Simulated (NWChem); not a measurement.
```json
[
 {"": "A", "SMILES": "[Ca]([SH])[SH]", "formula": "CaH2S2", "geometry optimised at": "PBE0/def2-SVP"},
 {"": "B", "SMILES": "[Br][Be][Br]", "formula": "BeBr2", "geometry optimised at": "PBE0/def2-SVP"},
 {"": "C", "SMILES": "[Br][Zn][Br]", "formula": "ZnBr2", "geometry optimised at": "PBE0/def2-SVP"},
 {"": "D", "SMILES": "[SH][Be][SH]", "formula": "BeH2S2", "geometry optimised at": "PBE0/def2-SVP"}
]
```

Q: Rank by static isotropic polarisability, lowest first, as NWChem gives it at B3LYP/def2-SVPD. Flexible species stand in one conformer each, which need not be the lowest.

A: B (58.1 bohr³), D (60.4 bohr³), C (68.5 bohr³), A (82.4 bohr³)
